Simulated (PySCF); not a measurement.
SMILES C[Se]c1cccc2c1C(=S)c1ccccc1-2, C₁₄H₁₀SSe

Geometry:
| atom | x (Å) | y (Å) | z (Å) |
| --- | --- | --- | --- |
| C1 | 3.456 | 0.769 | 1.816 |
| Se2 | 3.544 | 1.209 | -0.084 |
| C3 | 2.103 | 0.133 | -0.758 |
| C4 | 2.421 | -0.802 | -1.748 |
| C5 | 1.468 | -1.661 | -2.258 |
| C6 | 0.151 | -1.614 | -1.806 |
| C7 | -0.185 | -0.674 | -0.859 |
| C8 | 0.783 | 0.220 | -0.332 |
| C9 | 0.108 | 1.175 | 0.527 |
| S10 | 0.735 | 2.510 | 1.241 |
| C11 | -1.294 | 0.788 | 0.556 |
| C12 | -2.356 | 1.349 | 1.243 |
| C13 | -3.610 | 0.771 | 1.098 |
| C14 | -3.792 | -0.336 | 0.282 |
| C15 | -2.728 | -0.902 | -0.413 |
| C16 | -1.477 | -0.339 | -0.271 |
| H17 | 3.288 | -0.299 | 1.922 |
| H18 | 4.419 | 1.044 | 2.237 |
| H19 | 2.661 | 1.337 | 2.297 |
| H20 | 3.441 | -0.854 | -2.101 |
| H21 | 1.752 | -2.384 | -3.009 |
| H22 | -0.591 | -2.286 | -2.208 |
| H23 | -2.204 | 2.211 | 1.875 |
| H24 | -4.454 | 1.188 | 1.627 |
| H25 | -4.777 | -0.767 | 0.184 |
| H26 | -2.883 | -1.764 | -1.045 |

The calculation used TDDFT wB97X-D/def2-SVPD excited states, vertical, gas phase in PySCF. Geometry: GFN2-xTB.

The calculation is non-relativistic, which matters for the atoms heavier than Zn.

**Question.** Give the one- and two-photon strengths of the lowest singlets.

**Answer.** δ for parallel linear polarisation; σ at the peak of a Lorentzian of half width 0.1 eV, single beam; Ω is circular over linear.
| state | E (eV) | f | photon λ (nm) | δ (au) | σ (GM) | Ω | main |
| --- | --- | --- | --- | --- | --- | --- | --- |
| S1 | 1.64 | 0.004 | 1515 | 217 | 0.21 | 0.61 | HOMO→LUMO 0.72, HOMO−2→LUMO 0.20 |
| S2 | 2.91 | 0.001 | 853 | 84.1 | 0.26 | 1.14 | HOMO−1→LUMO 0.91 |
| S3 | 3.02 | 0.077 | 822 | 5500 | 18.35 | 0.67 | HOMO−2→LUMO 0.71, HOMO→LUMO 0.23 |
| S4 | 3.84 | 0.172 | 645 | 728 | 3.94 | 0.41 | HOMO−3→LUMO 0.93 |
| S5 | 4.13 | 0.039 | 601 | 930 | 5.80 | 1.21 | HOMO−4→LUMO 0.80, HOMO−1→LUMO+1 0.09 |

Among these, the strongest one-photon state is S4, the strongest two-photon state S3, with a dipole change of 5.4 D (relaxed, norm of the difference vector).

Cost: the PySCF run behind this (26 atoms in its input) took 9.8 min on 2 threads of Arm Neoverse V1. The host was shared with other jobs.
